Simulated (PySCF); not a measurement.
Species: C5H13AlBF2N.
SMILES: `C[N+]1(C)[AlH2-][CH2]C[C@@H]1B(F)F`

The closed-shell ground state was solved at several levels (PySCF, density fitting, gas phase, non-relativistic). Isolated species at its PBE0-D3(BJ)/def2-SVP geometry (one conformer only).

```csv
level,basis functions,HOMO (eV),LUMO (eV),gap (eV),dipole (D)
PBE0/pcSseg-1,242,-6.99,-0.37,6.62,2.97
CAM-B3LYP/def2-SVPD,314,-8.34,0.55,8.89,2.89
```

(1) What might HF/pcSseg-1 (242 basis functions) give for the same quantities?

(2) Over all these levels, which gives the widest orbital gap and which the narrowest?

(3) How far do the dipole and the HOMO energy spread over the levels?

Results:

(1) HOMO -9.99 eV, LUMO 3.26 eV, gap 13.25 eV, dipole 2.95 D.

(2) HF/pcSseg-1 (Hartree–Fock, all exact exchange) has the widest, 13.25 eV, and PBE0/pcSseg-1 (global hybrid, 25 % exact exchange) the narrowest, 6.62 eV. The two share the basis. From the narrowest to the widest the HOMO moves by -3.00 eV and the LUMO by +3.63 eV. The HOMO need not be the same orbital at Hartree–Fock and at DFT levels.

(3) The dipole runs from 2.89 to 2.97 D (mean 2.94 D) and the HOMO from -9.99 to -6.99 eV.

Wall time of the runs with 23 atoms in the input: HF/pcSseg-1 NMR shielding, 25 s; PBE0/pcSseg-1 NMR shielding, 60 s; TDDFT CAM-B3LYP/def2-SVPD, 5.6 min. They ran on one thread of Arm Neoverse V2. Each time covers all that its run computed. The hosts were shared with other jobs.
